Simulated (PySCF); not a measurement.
Intended: CH₃Cd (SMILES [CH3][Cd]), doublet, at a GFN2-xTB geometry (such geometries of metal compounds can be far from the true shape) (the spin is typed, not shown lowest) (core potentials on Cd), CASSCF(9,8)/def2-SVP (PySCF).

PySCF was given this input:
```python
from pyscf import gto, scf, mcscf
import numpy

mol = gto.M(
    atom='''
Cd   -0.284132   -0.176509   -0.227980
C     1.435787    0.891941    1.152037
H     1.996328    0.110998    1.662018
H     0.940166    1.541493    1.870785
H     2.087122    1.468283    0.498011
''',
    basis='def2-svp',
    ecp={'Cd': 'def2-svp'},
    charge=0,
    spin=1,
    verbose=4,
)

mf = scf.ROHF(mol)
mf.kernel()
mc = mcscf.CASSCF(mf, 8, 10)
mc.fix_spin_(ss=0.75)
mc.kernel()
occ = numpy.linalg.eigvalsh(mc.fcisolver.make_rdm1(mc.ci, mc.ncas, mc.nelecas))[::-1]
ss = mc.fcisolver.spin_square(mc.ci, mc.ncas, mc.nelecas)[0]
print('natural occupations', occ.round(4), ' <S^2>', round(ss, 4))
```

The log (banner, timings and long lists left out):

```
direct_scf = True
direct_scf_tol = 1e-13
num. doubly occ = 14  num. singly occ = 1
Set gradient conv threshold to 3.16228e-05
init E= -191.626110102707
  HOMO = -0.547618038942346  LUMO = -0.387464156509179  gap/eV = 4.35801
cycle= 1 E= -205.879473217616  delta_E= -14.3  |g|= 1.41  |ddm|= 2.43
  HOMO = -0.0617005898428484  LUMO = 0.1244507992619  gap/eV = 5.06544
cycle= 2 E= -206.18495616067  delta_E= -0.305  |g|= 0.927  |ddm|= 2.46
  HOMO = -0.0992364802655317  LUMO = 0.0734423814585626  gap/eV = 4.69883
cycle= 3 E= -206.360075755878  delta_E= -0.175  |g|= 0.093  |ddm|= 0.706
  HOMO = -0.1211714837922  LUMO = 0.0647972249016009  gap/eV = 5.06047
cycle= 4 E= -206.36269697592  delta_E= -0.00262  |g|= 0.0561  |ddm|= 0.162
  HOMO = -0.114671428552663  LUMO = 0.0630291962595074  gap/eV = 4.83548
cycle= 5 E= -206.363826732788  delta_E= -0.00113  |g|= 0.00966  |ddm|= 0.0676
  HOMO = -0.115230087515815  LUMO = 0.0621531796009869  gap/eV = 4.82684
cycle= 6 E= -206.364314471657  delta_E= -0.000488  |g|= 0.00986  |ddm|= 0.054
  HOMO = -0.115189985425907  LUMO = 0.0615730489798756  gap/eV = 4.80997
cycle= 7 E= -206.364712614591  delta_E= -0.000398  |g|= 0.009  |ddm|= 0.0435
  HOMO = -0.112664484105169  LUMO = 0.0599916900397217  gap/eV = 4.69821
cycle= 8 E= -206.365870815503  delta_E= -0.00116  |g|= 0.00342  |ddm|= 0.207
  HOMO = -0.115802270213358  LUMO = 0.0603845296074859  gap/eV = 4.79429
cycle= 9 E= -206.365738731823  delta_E= 0.000132  |g|= 0.00418  |ddm|= 0.0581
  HOMO = -0.114264513028077  LUMO = 0.059633362404469  gap/eV = 4.73200
cycle= 10 E= -206.365849688589  delta_E= -0.000111  |g|= 0.00225  |ddm|= 0.098
  HOMO = -0.115085230001535  LUMO = 0.0599169962042325  gap/eV = 4.76205
cycle= 11 E= -206.365879070977  delta_E= -2.94e-05  |g|= 0.00073  |ddm|= 0.041
  HOMO = -0.114940053041229  LUMO = 0.0598410326106191  gap/eV = 4.75604
cycle= 12 E= -206.365882879052  delta_E= -3.81e-06  |g|= 7.34e-05  |ddm|= 0.0099
  HOMO = -0.114945136050043  LUMO = 0.0598339412626467  gap/eV = 4.75598
cycle= 13 E= -206.36588289554  delta_E= -1.65e-08  |g|= 2.27e-05  |ddm|= 0.000461
  HOMO = -0.114938024781175  LUMO = 0.0598303404119446  gap/eV = 4.75569
cycle= 14 E= -206.365882897878  delta_E= -2.34e-09  |g|= 6.16e-06  |ddm|= 0.00035
  HOMO = -0.114939289234146  LUMO = 0.0598306697716741  gap/eV = 4.75573
cycle= 15 E= -206.36588289809  delta_E= -2.12e-10  |g|= 1.26e-06  |ddm|= 6.25e-05
  HOMO = -0.114939902500225  LUMO = 0.0598306751537998  gap/eV = 4.75575
Extra cycle  E= -206.365882898095  delta_E= -5.51e-12  |g|= 7.75e-07  |ddm|= 5.16e-06
converged SCF energy = -206.365882898095
Traceback (most recent call last):
  File "input.py", line 23, in <module>
  File "site-packages/pyscf/mcscf/mc1step.py", line 870, in kernel
  File "site-packages/pyscf/mcscf/casci.py", line 875, in check_sanity
  File "site-packages/pyscf/mcscf/casci.py", line 825, in ncore
AssertionError
```

Why isn't this the intended calculation, and what should change?

The active electrons leave an odd number for the core. The run stops with an error: `AssertionError`. Mend: 9 active electrons.
```diff
 mf.kernel()
-mc = mcscf.CASSCF(mf, 8, 10)
+mc = mcscf.CASSCF(mf, 8, 9)
 mc.fix_spin_(ss=0.75)
```
The mended run converges to -206.40385 Eh.
